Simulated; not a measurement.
Reactions of `[AlH2][SiH]1CBC1`.

Gas-phase electronic energies from the program, PBE0-D4/def2-TZVP geometries. CCSD(T)/CBS is the MP2 limit (def2-TZVPP, def2-QZVPP) plus CCSD(T) − MP2 in def2-TZVPP, frozen cores. This one scheme is used for every species. For Se outer-core shells are correlated without core-valence functions, which leaves a few kJ/mol of doubt a bond. Scalar relativity is left out up to krypton. Each species was taken in one conformer, which may not be the lowest.

Problem. Order these by ΔE at CCSD(T)/CBS, lowest first. (An estimate is asked.)
A. `[AlH2][SiH]1CBC1` + `CCN` → `CC[NH][AlH2]` + `B1C[SiH2]C1`
B. `[AlH2][SiH]1CBC1` + `CC(C)(C)O` → `B1C[SiH2]C1` + `CC(C)(C)[O][AlH2]`
C. `[AlH2][SiH]1CBC1` + SiH₄ → `[SiH3][SiH]1CBC1` + `[AlH3]`
D. `[AlH2][SiH]1CBC1` + `C[SeH]` → `C[Se][AlH2]` + `B1C[SiH2]C1`

Solution. B (-131.6 kJ/mol), D (-119.2 kJ/mol), A (-94.4 kJ/mol), C (+6.9 kJ/mol).

Largest T1 diagnostic: 0.013, for `[AlH2][SiH]1CBC1`.

Wall times of runs on species here: PBE0-D4/def2-TZVP vibrational analysis (8 runs), 6 s to 3.7 min each. They ran on 2 to 4 threads of AMD EPYC 9R45 or Arm Neoverse V1 (where recorded). Some shared hosts; development build.
